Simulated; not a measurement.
A set of 12 reactions (ligand exchange), with CCSD(T)/CBS values in kJ/mol:

```
                                                                           reaction      ΔE
                `[OH][Zr]([OH])([OH])[Cl]` + HBr → `[OH][Zr]([OH])([Cl])[Br]` + H₂O   -42.8
                    `[SiH3]C[Se][SiH3]` + `OC(F)F` → `FC(F)O[SiH3]` + `C[Se][SiH3]`   -82.5
              `FB([SiH3])C[SiH3]` + `[SiH3]OCS` → `[SiH3]OCS[SiH3]` + `CB(F)[SiH3]`   -45.7
                                       `N[Si](O)(O)F` + HBr → `N[Si](O)(F)Br` + H₂O    19.3
       `[NH2][GeH2][S]CF` + `[NH2][GeH2][OH]` → `[NH2][GeH2][O][GeH2][NH2]` + `FCS`    -4.4
`O[SiH](Cl)O[Si](O)(F)F` + `N[SiH](O)F` → `O[Si@H](F)N[Si@H](O)Cl` + `O[Si](O)(F)F`    51.7
                     `CC#C[O][GeH3]` + `[GeH3][TeH]` → `[GeH3][Te][GeH3]` + `CC#CO`   -35.9
            `[CH3][InH][CH2][SiH3]` + `O[SiH3]` → `[CH3][InH][O][SiH3]` + `C[SiH3]`   -77.6
                    `BC([SiH3])BCl` + `N[SiH](N)Cl` → `N[SiH](Cl)N[SiH3]` + `BCBCl`   -24.5
       `O[SiH2]O[SiH](Cl)Cl` + `[NH2][AlH2]` → `O[SiH2][NH][AlH2]` + `O[SiH](Cl)Cl`    57.8
                                      `CC(O)[SiH3]` + `C#CS` → `C#CS[SiH3]` + `CCO`   -80.8
           `O[SiH](O)[Si](F)(F)F` + `O[SiH2]S` → `O[SiH2]S[SiH](O)O` + `F[SiH](F)F`  -108.6
```

Program: an electronic-structure code. Geometries: PBE0-D4/def2-TZVP. ΔE: electronic, gas phase. CCSD(T)/CBS is the MP2 limit (def2-TZVPP, def2-QZVPP) plus CCSD(T) − MP2 in def2-TZVPP, frozen cores. This one scheme is used for every species. Functionals use def2-TZVPP. B3LYP here is the variant with VWN-RPA as its local correlation; programs differ in this. Elements past krypton have def2 core potentials. For Br, Ge, In, Se, Te, Zr outer-core shells are correlated without core-valence functions, which leaves a few kJ/mol of doubt a bond. Scalar relativity is left out up to krypton. Each species was taken in one conformer, which may not be the lowest.

Question: Give the mean, mean absolute and largest difference (level minus CCSD(T)/CBS, kJ/mol) for: PBE-D4, r2SCAN-D4, PBE0-D4, B3LYP-D4, ωB97X-V, ωB97M-V, PBE, HF/def2-TZVPP, MP2/def2-TZVPP, CCSD/def2-TZVPP, CCSD(T)/def2-TZVPP, HF/def2-QZVPP, SCS-MP2/def2-QZVPP, CCSD/CBS(def2). (Estimate.)

Answer: Computed: 
```json
{"level": "PBE-D4", "mean": "2.7", "mean absolute": "6.6", "largest": "14.7"}
{"level": "r2SCAN-D4", "mean": "0.7", "mean absolute": "2.5", "largest": "-5.0"}
{"level": "PBE0-D4", "mean": "1.3", "mean absolute": "4.8", "largest": "8.5"}
{"level": "B3LYP-D4", "mean": "1.5", "mean absolute": "4.1", "largest": "9.5"}
{"level": "ωB97X-V", "mean": "1.7", "mean absolute": "3.6", "largest": "10.0"}
{"level": "ωB97M-V", "mean": "1.3", "mean absolute": "2.0", "largest": "7.7"}
{"level": "PBE", "mean": "3.2", "mean absolute": "6.6", "largest": "19.1"}
{"level": "HF/def2-TZVPP", "mean": "-1.1", "mean absolute": "11.9", "largest": "-24.8"}
{"level": "MP2/def2-TZVPP", "mean": "-1.2", "mean absolute": "2.7", "largest": "-11.0"}
{"level": "CCSD/def2-TZVPP", "mean": "1.8", "mean absolute": "4.3", "largest": "9.8"}
{"level": "CCSD(T)/def2-TZVPP", "mean": "1.5", "mean absolute": "2.8", "largest": "8.5"}
{"level": "HF/def2-QZVPP", "mean": "-1.1", "mean absolute": "12.7", "largest": "-25.3"}
{"level": "SCS-MP2/def2-QZVPP", "mean": "-1.0", "mean absolute": "3.5", "largest": "6.5"}
{"level": "CCSD/CBS(def2)", "mean": "0.3", "mean absolute": "1.8", "largest": "-3.8"}
```

The largest T1 diagnostic in the set is 0.016, for `[OH][Zr]([OH])([OH])[Cl]` (customary mark 0.02).

CCSD(T)/CBS is a level of theory with its own doubt, and the functionals carry their triple-zeta basis error, so these figures describe this set and don't rank the functionals.

Wall-clock times of runs on species here (2 to 13 atoms): PBE-D4/def2-TZVPP single point (46 runs), 0.25 to 15 s each on 2 to 4 threads, plus one NVIDIA H100 GPU for 5 of the runs; B3LYP-D4/def2-TZVPP single point (46 runs), 0.25 to 16 s each on 2 to 4 threads, plus one NVIDIA H100 GPU for 5 of the runs; B97M-V/def2-TZVPP single point (35 runs), 0.55 to 22 s each on 2 to 4 threads; MP2/def2-QZVPP single point (39 runs), 3.9 to 56 s each on 2 to 4 threads, plus one NVIDIA H100 GPU for 8 of the runs; CCSD(T)/def2-QZVPP single point (6 runs), 1.4 s to 2.2 min each on 2 threads, plus one NVIDIA H100 GPU for 2 of the runs; PBE0-D4/def2-TZVP vibrational analysis (34 runs), 0.8 s to 4 min each on 2 to 4 threads, plus one NVIDIA H100 GPU for 2 of the runs. They ran on various AMD EPYC, Arm Neoverse and Intel Xeon processors (where recorded). Some hosts and some GPUs were shared, and the program was a development build.
